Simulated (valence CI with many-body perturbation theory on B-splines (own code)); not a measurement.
Energy levels of Mt96+

Computed by relativistic CI+MBPT: three valence electrons over a frozen Dirac-Fock core [Ne], radial functions for each j: 11 s, 11 p, 9 d, 7 f, 5 g, 2 h, 1 i, with the one-electron correlation potential Σ1 (screened to all orders), the two-electron term Σ2, the three-electron term Σ3, Breit, model QED; selected single and double excitations, second order for the rest (own B-spline code, finite nucleus).

No measured spectrum was set against this ion. As an estimate, large intervals hold to a few tenths of a per cent, small ones and those within an open d or f shell to about a per cent.

Levels 1 to 45 of 70, with energies above the lowest level, (3s^2 3p1/2) J=1/2. "Leading %" is the weight of the configuration and term that name the level; weights of strongly mixed levels are sums over their largest components and can fall short. In the jj column 3d3/2^4 stands for four electrons in 3d with j = 3/2. Lifetimes count E1, E2, E3, M1 and M2 decay at the calculated energies, and are blank where another channel may lead or the interval is too uncertain; long ones can be off by a factor of two.

```
No.  Configuration  Term    J  E (Ry)  Leading %   Second component  Lifetime      g                Leading jj
  1         3s2 3p   2P°  1/2    0.00        100                               0.616        3s^2 3p1/2 (100 %)
  2         3s 3p2    4P  1/2   23.50         46     33 % 3s 3p2 2S   9.53 ps  1.983        3s 3p1/2^2 (100 %)
  3         3s2 3p   2P°  3/2  190.66         99                      6.90 ps  1.301         3s^2 3p3/2 (99 %)
  4         3s 3p2    4P  3/2  210.04         84     12 % 3s 3p2 2D    992 fs  1.564     3s 3p1/2 3p3/2 (98 %)
  5         3s 3p2    2D  5/2  212.33         65     34 % 3s 3p2 4P   19.0 ps  1.298    3s 3p1/2 3p3/2 (100 %)
  6         3s2 3d    2D  3/2  213.98         34     32 % 3s 3p2 2D   67.1 fs  0.960     3s 3p1/2 3p3/2 (65 %)
  7         3s 3p2    2P  1/2  216.01         67     32 % 3s 3p2 4P   7.01 fs  1.298    3s 3p1/2 3p3/2 (100 %)
  8         3s2 3d    2D  3/2  219.91         63     23 % 3s 3p2 2D   4.80 fs  0.840         3s^2 3d3/2 (63 %)
  9       3s 3p 3d   4F°  3/2  235.11         67  18 % 3s 3p 3d 2D°   6.71 ps  0.575     3s 3p1/2 3d3/2 (94 %)
 10       3s 3p 3d   2F°  5/2  237.61         38  36 % 3s 3p 3d 4F°   10.8 ps  0.981    3s 3p1/2 3d3/2 (100 %)
 11            3p3   2P°  3/2  237.97         31       17 % 3p3 2D°    124 fs  1.166      3p1/2^2 3p3/2 (62 %)
 12       3s 3p 3d   4D°  1/2  241.32         52  42 % 3s 3p 3d 2P°   9.19 fs  0.413    3s 3p1/2 3d3/2 (100 %)
 13       3s 3p 3d   2P°  3/2  243.22         21  20 % 3s 3p 3d 4D°   4.86 fs  1.242     3s 3p1/2 3d3/2 (69 %)
 14         3s2 3d    2D  5/2  253.49         99                       378 fs  1.171         3s^2 3d5/2 (99 %)
 15         3p2 3d    2D  3/2  263.33         44     32 % 3p2 3d 4F   2.44 ps  0.764      3p1/2^2 3d3/2 (99 %)
 16       3s 3p 3d   4P°  5/2  273.30         38  32 % 3s 3p 3d 4D°    388 fs  1.335    3s 3p1/2 3d5/2 (100 %)
 17       3s 3p 3d   2F°  7/2  275.26         42  35 % 3s 3p 3d 4F°    435 fs  1.206    3s 3p1/2 3d5/2 (100 %)
 18       3s 3p 3d   2F°  5/2  276.57         49  25 % 3s 3p 3d 2D°    399 fs  1.015    3s 3p1/2 3d5/2 (100 %)
 19       3s 3p 3d   2P°  3/2  276.86         40  30 % 3s 3p 3d 2D°    207 fs  1.113     3s 3p1/2 3d5/2 (99 %)
 20         3p2 3d    2D  5/2  301.13         37     18 % 3p2 3d 4D    388 fs  1.171      3p1/2^2 3d5/2 (99 %)
 21         3s 3p2    4P  5/2  402.06         65     34 % 3s 3p2 2D   28.9 fs  1.427        3s 3p3/2^2 (100 %)
 22         3s 3p2    2S  1/2  406.68         67     21 % 3s 3p2 4P   9.54 fs  1.939        3s 3p3/2^2 (100 %)
 23         3s 3p2    2P  3/2  407.53         57     32 % 3s 3p2 2D   4.71 fs  1.171        3s 3p3/2^2 (100 %)
 24            3p3   2D°  5/2  425.96         42  23 % 3s 3p 3d 4D°   25.7 fs  1.189     3s 3p3/2 3d3/2 (58 %)
 25            3p3   4S°  3/2  427.35         33       27 % 3p3 2D°   11.1 fs  1.399      3p1/2 3p3/2^2 (59 %)
 26       3s 3p 3d   4P°  1/2  428.54         78  10 % 3s 3p 3d 4D°   11.7 fs  2.118     3s 3p3/2 3d3/2 (93 %)
 27       3s 3p 3d   4D°  3/2  428.85         31       17 % 3p3 4S°   5.58 fs  1.220     3s 3p3/2 3d3/2 (69 %)
 28       3s 3p 3d   2F°  7/2  429.36         49  42 % 3s 3p 3d 4F°   12.6 fs  1.175    3s 3p3/2 3d3/2 (100 %)
 29            3p3   2P°  1/2  429.66         63  20 % 3s 3p 3d 2P°   8.94 fs  0.603      3p1/2 3p3/2^2 (63 %)
 30            3p3   2D°  5/2  430.08         35  24 % 3s 3p 3d 4F°   6.01 fs  1.097     3s 3p3/2 3d3/2 (64 %)
 31       3s 3p 3d   2D°  3/2  433.34         53  16 % 3s 3p 3d 4P°   4.11 fs  1.012     3s 3p3/2 3d3/2 (90 %)
 32       3s 3p 3d   2F°  5/2  434.60         47       22 % 3p3 2D°   3.38 fs  1.002     3s 3p3/2 3d3/2 (77 %)
 33       3s 3p 3d   2P°  1/2  435.78         48       29 % 3p3 2P°   3.20 fs  0.610     3s 3p3/2 3d3/2 (70 %)
 34         3p2 3d    2F  5/2  450.15         43     32 % 3p2 3d 4F   20.8 fs  0.940  3p1/2 3p3/2 3d3/2 (86 %)
 35         3p2 3d    4F  3/2  451.35         40     25 % 3p2 3d 4D   11.7 fs  0.849  3p1/2 3p3/2 3d3/2 (96 %)
 36         3p2 3d    4D  1/2  451.81         80     16 % 3p2 3d 2P   9.32 fs  0.160  3p1/2 3p3/2 3d3/2 (99 %)
 37         3p2 3d    2G  7/2  452.38         58     25 % 3p2 3d 2F   10.2 fs  0.980  3p1/2 3p3/2 3d3/2 (99 %)
 38         3s 3d2    4F  3/2  454.54         39     16 % 3s 3d2 2D   6.47 fs  0.797         3s 3d3/2^2 (58 %)
 39         3p2 3d    4F  5/2  455.01         25     24 % 3p2 3d 2D   7.32 fs  1.070  3p1/2 3p3/2 3d3/2 (72 %)
 40         3p2 3d    2P  1/2  455.54         25     24 % 3p2 3d 4P   9.89 fs  1.717  3p1/2 3p3/2 3d3/2 (71 %)
 41         3s 3d2    4F  3/2  457.58         30     27 % 3p2 3d 2D   4.19 fs  0.875  3p1/2 3p3/2 3d3/2 (61 %)
 42         3s 3d2    4F  5/2  459.27         22     17 % 3p2 3d 2F   3.51 fs  1.047         3s 3d3/2^2 (57 %)
 43         3s 3d2    4P  1/2  461.38         35     26 % 3s 3d2 2S   3.61 fs  1.955         3s 3d3/2^2 (70 %)
 44       3s 3p 3d   4F°  9/2  461.54        100                      11.9 ps  1.301    3s 3p3/2 3d5/2 (100 %)
 45       3s 3p 3d   2D°  5/2  464.20         44  39 % 3s 3p 3d 4P°   47.9 fs  1.326    3s 3p3/2 3d5/2 (100 %)
```

The ionisation energy to 3s2 1S_0 of the next ion comes out as 18167 eV (NIST: 18200 ± 400 eV (theoretical)). All 70 levels together are meant to be complete up to 511.04 Ry.

Time and hardware: the run behind this took 1.7 min on one thread of Arm Neoverse V1. The host was shared with other jobs, which can slow a run.
